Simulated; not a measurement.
Nb VI, configuration [Ar] 3d10 4s2 4p5 5p1 (not the ground configuration). All-electron calculation, Dirac Kohn-Sham, PBE, spin-unpolarised, spherical densities, point nucleus; open shells fill j = l - 1/2 first. Program: a radial shooting solver on a logarithmic mesh with Libxc functionals.

Unscreened Slater integrals over Kohn-Sham orbitals (hartree). Large and small components are both included. Empty in this configuration: 4d3/2.

| integral | value |
|---|---|
| F0(5p1/2,5p1/2) | 0.33980 |
| F0(5p1/2,4p3/2) | 0.42038 |
| G2(5p1/2,4p3/2) | 0.037130 |
| F0(5p1/2,4p1/2) | 0.42166 |
| G0(5p1/2,4p1/2) | 0.027850 |
| F0(5p1/2,4s1/2) | 0.42614 |
| G1(5p1/2,4s1/2) | 0.038975 |
| F0(5p1/2,4d3/2) | 0.40701 |
| G1(5p1/2,4d3/2) | 0.056265 |
| F0(4p3/2,4p3/2) | 0.74059 |
| F2(4p3/2,4p3/2) | 0.39337 |
| F0(4p3/2,4p1/2) | 0.74760 |
| G2(4p3/2,4p1/2) | 0.39639 |
| F0(4p3/2,4s1/2) | 0.77246 |
| G1(4p3/2,4s1/2) | 0.52604 |
| F0(4p3/2,4d3/2) | 0.66840 |
| F2(4p3/2,4d3/2) | 0.34094 |
| G1(4p3/2,4d3/2) | 0.42932 |
| G3(4p3/2,4d3/2) | 0.26620 |
| F0(4p1/2,4p1/2) | 0.75489 |
| F0(4p1/2,4s1/2) | 0.78069 |
| G1(4p1/2,4s1/2) | 0.53512 |
| F0(4p1/2,4d3/2) | 0.67329 |
| G1(4p1/2,4d3/2) | 0.42714 |
| F0(4s1/2,4s1/2) | 0.80985 |
| F0(4s1/2,4d3/2) | 0.69069 |
| G2(4s1/2,4d3/2) | 0.31719 |
| F0(4d3/2,4d3/2) | 0.61520 |
| F2(4d3/2,4d3/2) | 0.31808 |

Time and hardware: the run behind this took 0.11 s of wall time on one thread of Arm Neoverse V2. The host was shared, so the time is rough.
